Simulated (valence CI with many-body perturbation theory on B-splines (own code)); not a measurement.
# Fl⁸³⁺: E2, M1 decay

Computed by relativistic CI+MBPT: three valence electrons over a frozen Dirac-Fock core [Ar] 3d10, a basis of 11 s, 11 p, 10 d, 8 f, 5 g, 2 h functions for each j, with the one-electron correlation potential Σ1, the two-electron term Σ2, the three-electron term Σ3, Breit, model QED; selected CI, second order for the rest, scaled by the run's own slope (own B-spline code, finite nucleus).

No measured spectrum was set against this ion. As an estimate, large intervals hold to a few tenths of a per cent, small ones and those within an open d or f shell to about a per cent. The list stops below the first excitations out of the core. The start configuration was taken from a lighter ion of the sequence.

Lines 1 to 17 of 17 in falling wavelength, among levels below 3344.2 eV, chosen from the decays that carry over 1 % of a level's rate. Wavelengths and rates use the calculated energies. Electric multipoles are in the length gauge, E1 and E2 with the static RPA response of the core. Weak lines are less certain than strong ones. Lines between different terms over intervals too small for the method are left out, as are lines whose strength nearly cancels.

Levels are named by their leading jj configuration (3d3/2^4 stands for four electrons in 3d with j = 3/2), which in mixed levels can hold well under half, so a name can repeat and another be missing. Letters in brackets count levels of one name in rising energy.

```tsv
λ vac (nm)	Upper	Lower	Type	A (s⁻¹)	Branch %
1.202	(4s 4p3/2 4d5/2) J=9/2	(4s 4p1/2 4d5/2) J=5/2 [b]	E2	1.47e+08	1.6
1.190	(4s 4p3/2 4d5/2) J=9/2	(4s 4p1/2 4d5/2) J=7/2	M1	4.66e+09	49.9
1.190	(4s 4p3/2 4d5/2) J=9/2	(4s 4p1/2 4d5/2) J=7/2	E2	7.70e+08	8.2
1.174	(4s 4p3/2 4d5/2) J=9/2	(4s 4p1/2 4d5/2) J=5/2 [a]	E2	1.48e+09	15.9
1.166	(4s 4p1/2 4p3/2) J=5/2	(4s 4p1/2^2) J=1/2	E2	2.01e+09	3.7
1.154	(4s^2 4p3/2) J=3/2	(4s^2 4p1/2) J=1/2	M1	4.73e+09	29.8
1.154	(4s^2 4p3/2) J=3/2	(4s^2 4p1/2) J=1/2	E2	2.56e+09	16.1
0.7851	(4s 4p1/2 4d3/2) J=5/2	(4s^2 4p1/2) J=1/2	E2	1.36e+10	9.2
0.7783	(4p1/2^2 4d3/2) J=3/2	(4s 4p1/2^2) J=1/2	E2	2.14e+10	4.8
0.6926	(4s 4p1/2 4d5/2) J=5/2 [b]	(4s^2 4p1/2) J=1/2	E2	3.73e+10	1.5
0.6917	(4s 4p1/2 4d5/2) J=3/2	(4s^2 4p1/2) J=1/2	E2	4.52e+10	1.2
0.6910	(4p1/2^2 4d5/2) J=5/2	(4s 4p1/2^2) J=1/2	E2	3.00e+10	1.2
0.6891	(4s 4p3/2 4d5/2) J=1/2	(4s^2 4p3/2) J=3/2	E2	4.40e+10	1.1
0.6579	(4s 4p1/2 4f5/2) J=5/2 [b]	(4s 4p1/2^2) J=1/2	E2	3.77e+10	2.2
0.6577	(4s 4p1/2 4f5/2) J=3/2	(4s 4p1/2^2) J=1/2	E2	3.69e+10	1.8
0.6560	(4s^2 4f5/2) J=5/2	(4s^2 4p1/2) J=1/2	E2	3.66e+10	2.2
0.6531	(4s 4p3/2 4f5/2) J=1/2	(4s 4p1/2 4p3/2) J=3/2 [a]	E2	2.77e+10	1.4
```

A run of the calculation behind this needed 86 s of wall time on one thread of Arm Neoverse V1. The host was shared with other jobs, which can slow a run.
